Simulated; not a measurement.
Program: an electronic-structure code. Geometries: PBE0-D4/def2-TZVP. ΔE: electronic, gas phase. CCSD(T)/CBS is the MP2 limit (def2-TZVPP, def2-QZVPP) plus CCSD(T) − MP2 in def2-TZVPP, frozen cores. This one scheme is used for every species. DFT in def2-TZVPP. Triplets are unrestricted, without spin–orbit coupling. Scalar relativity is left out up to krypton. One conformer a species, not always the lowest.

`[SiH3]O[CH2][ZnH]` → `[CH2]` (triplet) + `[SiH3][O][ZnH]`  (formal loss of a carbene)

```json
{"level": "revPBE-D4", "ΔE (kJ/mol)": "280.3"}
{"level": "PBE0-D4", "ΔE (kJ/mol)": "275.2"}
{"level": "r2SCANh-D4", "ΔE (kJ/mol)": "245.7"}
{"level": "BLYP", "ΔE (kJ/mol)": "262.4"}
{"level": "r2SCAN0", "ΔE (kJ/mol)": "239.6"}
{"level": "LC-ωPBE", "ΔE (kJ/mol)": "260.2"}
{"level": "SCS-MP2/def2-TZVPP", "ΔE (kJ/mol)": "266.2"}
{"level": "CCSD/CBS(def2)", "ΔE (kJ/mol)": "253.1"}
```

(1) What does CCSD(T)/CBS give? (An estimate is asked.)

Largest T1 diagnostic among the species: 0.016.

Answers

(1) The program gave: +266.4 kJ/mol. The listed levels differ from it by 13.9, 8.8, -20.7, -4.0, -26.8, -6.2, -0.2, -13.3 kJ/mol.

From PBE to PBE0 (25 % exact exchange), in def2-TZVPP and without D4, ΔE moves by −15.2 kJ/mol. At CCSD(T), def2-SVP lies −19.2 kJ/mol from the extrapolated value and def2-TZVPP −8.6 kJ/mol. In def2-TZVPP, CCSD(T) changes the Hartree–Fock value by +146.7 kJ/mol (the triples alone add +13.3 kJ/mol) and MP2 by +153.5 kJ/mol.

Wall times of runs on species here (3 to 10 atoms): CCSD(T)/def2-SVP single point, 0.46 s on 2 threads; LC-wPBE/def2-TZVPP single point (3 runs), 0.55 to 2.8 s each on 2 to 4 threads; r2SCANh-D4/def2-TZVPP single point (3 runs), 0.81 to 6 s each on 2 to 4 threads; PBE0-D4/def2-TZVP vibrational analysis (3 runs), 1.9 s to 2.2 min each on 2 to 4 threads. The processor was AMD EPYC 7R13 (where recorded). Some hosts were shared, and the program was a development build.
